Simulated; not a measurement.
Reactions of CH₆SSi (`[SiH3]CS`).

Computed with an electronic-structure code on PBE0-D4/def2-TZVP structures; ΔE is electronic, products minus reactants. CBS: MP2 limit from def2 TZ/QZ plus the TZ coupled-cluster correction, frozen cores. This one scheme is used for every species. Double bonds are as drawn, so ΔE can hold a change between cis and trans. For As, Mg outer-core shells are correlated without core-valence functions, which leaves a few kJ/mol of doubt a bond. Scalar relativity is left out up to krypton. One conformer a species, not always the lowest.

Problem. Order these by ΔE at CCSD(T)/CBS, lowest first. (An estimate is asked.)
A. `[SiH3]CS` + `[OH][Mg][Cl]` → `[SiH3][O][Mg][Cl]` + CH₃SH
B. `[SiH3]CS` + `N/C=C(/F)S` → `SC[SiH2]S` + `N/C=C\F`
C. `[SiH3]CS` + `C=CC` → `C=C(C)CS` + SiH₄
D. `[SiH3]CS` + `CC1N[SiH2]1` → `CC1[SiH2]N1[SiH3]` + CH₃SH
E. `[SiH3]CS` + `FCS` → `FCSCS` + SiH₄
F. `[SiH3]CS` + `[AsH3]` → `[SiH3]C[AsH2]` + H₂S
G. `[SiH3]CS` + `OB(O)F` → `OB(F)O[SiH3]` + CH₃SH
H. `[SiH3]CS` + `OB(O)O` → `OB(O)OC[SiH3]` + H₂S

Solution. A (-1.30 eV), B (-1.13 eV), G (-0.96 eV), D (-0.75 eV), F (-0.33 eV), C (+0.16 eV), E (+0.31 eV), H (+0.72 eV).

Largest T1 diagnostic: 0.013, for `N/C=C(/F)S`.

Wall-clock times of runs on species here: PBE0-D4/def2-TZVP vibrational analysis (17 runs), 2.9 s to 4.2 min each. They ran on 2 to 4 threads of various AMD EPYC, Arm Neoverse and Intel Xeon processors (where recorded). Some shared hosts; development build.
